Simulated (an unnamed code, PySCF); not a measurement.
Complex: H2O (SMILES O) (first 3 atoms) with C3H6O (SMILES CC(C)=O); geometry from B3LYP-D3(BJ)/def2-TZVP.
(charge 0, multiplicity 1):
```json
[
 {"atom": "O", "x (Å)": "-0.7171", "y (Å)": "0.5854", "z (Å)": "0.4508"},
 {"atom": "H", "x (Å)": "-0.6253", "y (Å)": "-0.0665", "z (Å)": "1.1680"},
 {"atom": "H", "x (Å)": "-0.5881", "y (Å)": "0.0952", "z (Å)": "-0.3662"},
 {"atom": "C", "x (Å)": "0.3189", "y (Å)": "1.2705", "z (Å)": "3.5420"},
 {"atom": "C", "x (Å)": "0.1580", "y (Å)": "-0.2188", "z (Å)": "3.7104"},
 {"atom": "C", "x (Å)": "0.5155", "y (Å)": "-0.7958", "z (Å)": "5.0572"},
 {"atom": "O", "x (Å)": "-0.2458", "y (Å)": "-0.9318", "z (Å)": "2.8131"},
 {"atom": "H", "x (Å)": "1.2638", "y (Å)": "1.6076", "z (Å)": "3.9726"},
 {"atom": "H", "x (Å)": "0.2512", "y (Å)": "1.5538", "z (Å)": "2.4942"},
 {"atom": "H", "x (Å)": "-0.4791", "y (Å)": "1.7714", "z (Å)": "4.0985"},
 {"atom": "H", "x (Å)": "0.2118", "y (Å)": "-1.8382", "z (Å)": "5.1153"},
 {"atom": "H", "x (Å)": "1.5970", "y (Å)": "-0.7241", "z (Å)": "5.2029"},
 {"atom": "H", "x (Å)": "0.0495", "y (Å)": "-0.2195", "z (Å)": "5.8594"}
]
```

Interaction energies are E(AB) − E(A) − E(B) at the monomers' geometry in the complex; basis-set methods are counterpoise corrected.

Frozen-core correlation. CBS(a, b) extrapolates the correlation energy as X⁻³ and adds the Hartree–Fock energy of set b.

Codes used: unnamed code; PySCF for the dispersion terms. Values without a source in brackets are computed.

Q: What is the computed interaction energy (r2SCAN-D4/def2-TZVPPD)?

A: -30 kJ/mol
